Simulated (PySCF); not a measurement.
These compounds are isomers of formula C₈H₈F₂.

A. `FC(F)C1=CC2(C=C1)CC2`
B. SMILES C1[C@]2(C)C=C(F)[C@H]1C=C2F
C. `FC(F)Cc1ccccc1`

Spectrum 1. ¹H NMR (500 MHz, computed): δ 7.69 (m, 2H), 7.63 (m, 1H), 7.61 (m, 2H), 5.94 (m, 1H), 3.12 (m, 2H). ¹³C{¹H} NMR (computed): δ 139.3 (C), 135.8 (CH), 134.5 (CH), 133.1 (CH), 124.6 (CH), 47.0 (CH2).

Spectrum 2. ¹H NMR (500 MHz, computed): δ 6.07 (m, 1H), 5.73 (m, 1H), 2.97 (m, 1H), 2.47 (m, 1H), 2.40 (m, 1H), 1.42 (s, 3H). ¹³C{¹H} NMR (computed): δ 198.9 (C), 198.1 (C), 119.2 (CH), 117.0 (CH), 82.6 (CH2), 56.5 (C), 49.6 (CH), 16.2 (CH3).

Spectrum 3. ¹H NMR (500 MHz, computed): δ 6.85 (m, 1H), 6.72 (m, 1H), 6.64 (m, 1H), 6.40 (d, 1H), 1.69 (m, 2H), 1.68 (m, 2H). ¹³C{¹H} NMR (computed): δ 149.1 (CH), 146.8 (CH), 146.6 (C), 134.3 (CH), 118.8 (CH), 41.4 (C), 16.6 (CH2).

PySCF 2.14 calculation with NMR shieldings at PBE0/pcSseg-1/GIAO and coordinates at the GFN2-xTB level; one conformer, no relativistic terms, rapidly exchanging positions averaged, no solvent.

References, each an isolated molecule treated in the same way: ¹H (σref 31.72) and ¹³C (σref 186.93) vs TMS. Splittings of carbon signals by F and P are missing where no couplings were computed. Where no couplings were computed, multiplicities follow the n + 1 count of equivalent neighbours, and m marks all less simple cases (inequivalent or close neighbours, rings, F or P nearby). Shifts are as computed. Against solution values, carbons near 30 ppm lie about +3 ppm off and those near 130 ppm about +5 ppm. Of 1211 compounds with measured shifts, 218 miss one by over three times the rms of a fit or turn the order of signals round; such compounds aren't used in these exercises.

Problem. Which spectrum belongs to which compound?

Solution. 1–C, 2–B, 3–A.

- Spectrum 1 (C): 6 ¹³C signals; δC 135.8 is an aromatic CH; δC 134.5 is an aromatic CH.
- Spectrum 2 (B): 8 ¹³C signals; δC 119.2 is an alkene CH; δC 117.0 is an alkene CH.
- Spectrum 3 (A): 7 ¹³C signals; δC 149.1 is an alkene CH; δC 146.8 is an alkene CH.

Timing: 3 timed runs behind this (PBE0/pcSseg-1 NMR shielding; inputs of 18 atoms) needed 41 to 76 s of wall time each, on one thread of Arm Neoverse N1 (where recorded). Some hosts were shared, so the times are rough.
